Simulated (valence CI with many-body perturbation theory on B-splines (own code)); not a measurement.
**Valence orbitals of Cf LXXXVI**

Calculated by valence CI with perturbative core correlation (CI+MBPT): three valence electrons over a frozen Dirac-Fock core [Ne], radial functions for each j: 11 s, 11 p, 10 d, 8 f, 5 g, 2 h, with the one-electron correlation potential Σ1 (screened to all orders), the two-electron term Σ2, the three-electron term Σ3, Breit, model QED; selected single and double excitations, second order for the rest, scaled by the run's own slope (own B-spline code, finite nucleus).

The last digits are not significant, and no measured levels were compared; by estimate large intervals hold to a few tenths of a per cent, small ones and those within an open d or f shell to about a per cent.

These are the spectroscopic orbitals of the CI (the correlating ones are not listed), shaped by the core and the other valence electrons. h is the expectation value of the core's Dirac-Fock operator, without the valence repulsion; Σ1 is computed up to l = 3 at one energy for each symmetry, that of its lowest orbital but kept below the first core excitation, so for empty shells it is not the orbital's own correlation shift; Breit and QED include the response of the core.

```
Orbital  h (hartree)  Σ1 (cm⁻¹)  Breit (cm⁻¹)  QED (cm⁻¹)  ⟨r⟩ (bohr)
  3s1/2      -525.98      -8954        141879      126145      0.1249
  4s1/2      -282.87      -3020         54037       50268      0.2341
  5s1/2       -175.9      -1388         25481       24544      0.3786
  6s1/2      -119.74       -758         14164       13771      0.5579
  7s1/2      -86.696       -459          8674        8479      0.7720
  8s1/2      -65.642       -300          5694        5585       1.021
  3p1/2      -516.57     -12155        239557       23376      0.1159
  4p1/2      -279.02      -4068         91402        9225      0.2264
  5p1/2      -173.99      -1885         42956        4537      0.3719
  6p1/2      -118.66      -1032         23945        2555      0.5522
  7p1/2       -86.03       -627         14691        1577      0.7673
  8p1/2      -65.202       -410          9656        1041       1.017
  3p3/2      -461.31      -8432        105631       26267      0.1319
  4p3/2      -256.45      -3073         42093       10778      0.2478
  5p3/2      -162.69      -1475         24463        5421      0.3988
  6p3/2      -112.23       -825         13894        3099      0.5847
  7p3/2      -82.032       -508          8636        1934      0.8055
  8p3/2      -62.549       -336          5734        1287       1.061
  3d3/2      -451.36     -11296         97875       -1386      0.1115
  4d3/2      -252.66      -3328         36681        -110      0.2289
  5d3/2      -160.84      -1508         17660        35.9      0.3810
  6d3/2      -111.18       -823          9890        47.1      0.5680
  7d3/2      -81.383       -501          6099        39.0      0.7900
  3d5/2      -439.89      -8652         46254        4086      0.1161
  4d5/2      -247.72      -2518         16744        2093      0.2346
  5d5/2      -158.29      -1144          8396        1144      0.3880
  6d5/2      -109.71       -627          4706         682      0.5763
  7d5/2      -80.457       -383          2907         436      0.7996
  4f5/2      -245.85      -2630          3757        -703      0.2025
  5f5/2      -157.36      -1289          2591        -355      0.3566
  6f5/2      -109.18       -728          1570        -203      0.5457
  7f5/2      -80.127       -452          1045        -126      0.7696
  4f7/2      -243.69      -2347          1324         478      0.2054
  5f7/2      -156.25      -1138           898         251      0.3600
  6f7/2      -108.53       -641           517         148      0.5495
  7f7/2      -79.719       -397           344        94.4      0.7741
  5g7/2      -156.11                     91.1        -197      0.3149
  6g7/2      -108.45                     89.9        -116      0.5047
  7g7/2       -79.66                     68.4       -73.2      0.7294
  5g9/2      -155.46                     25.3         152      0.3171
  6g9/2      -108.07                     24.8        88.1      0.5071
  7g9/2      -79.423                     18.0        55.5      0.7321
  6h9/2      -108.06                                           0.4494
 6h11/2      -107.81                                           0.4511
```

Among the shells of the start configuration 3s2 3p1, Σ1 is largest in size for 3p1/2, where it is 0.011 % of h.

Lowest root of each symmetry, sizes in configuration state functions:

| J | Parity | Roots | Reference | Variational | Second order | Change by selected CI (cm⁻¹) | Change by second order (cm⁻¹) |
| --- | --- | --- | --- | --- | --- | --- | --- |
| 1/2 | even | 18 | 97 | 10952 | 7735 | -10384 | 0 |
| 3/2 | even | 23 | 153 | 16295 | 16249 | -6969 | 0 |
| 5/2 | even | 21 | 158 | 18496 | 17953 | -7918 | -1 |
| 7/2 | even | 12 | 115 | 16589 | 15113 | -7938 | -1 |
| 9/2 | even | 8 | 72 | 13213 | 6907 | -7169 | -2 |
| 11/2 | even | 2 | 28 | 6990 | 14453 | -11911 | -3 |
| 1/2 | odd | 18 | 92 | 10947 | 8561 | -10347 | 0 |
| 3/2 | odd | 24 | 145 | 16411 | 19520 | -8751 | 0 |
| 5/2 | odd | 20 | 141 | 17768 | 18633 | -9066 | -1 |
| 7/2 | odd | 14 | 108 | 16047 | 16829 | -9404 | -1 |
| 9/2 | odd | 7 | 60 | 12173 | 14935 | -5418 | -2 |
| 11/2 | odd | 3 | 26 | 8814 | 17522 | -9947 | -3 |

Time and hardware: the calculation behind this took 63 s of wall time on one thread of Arm Neoverse V1. The host was shared, so the time is rough.
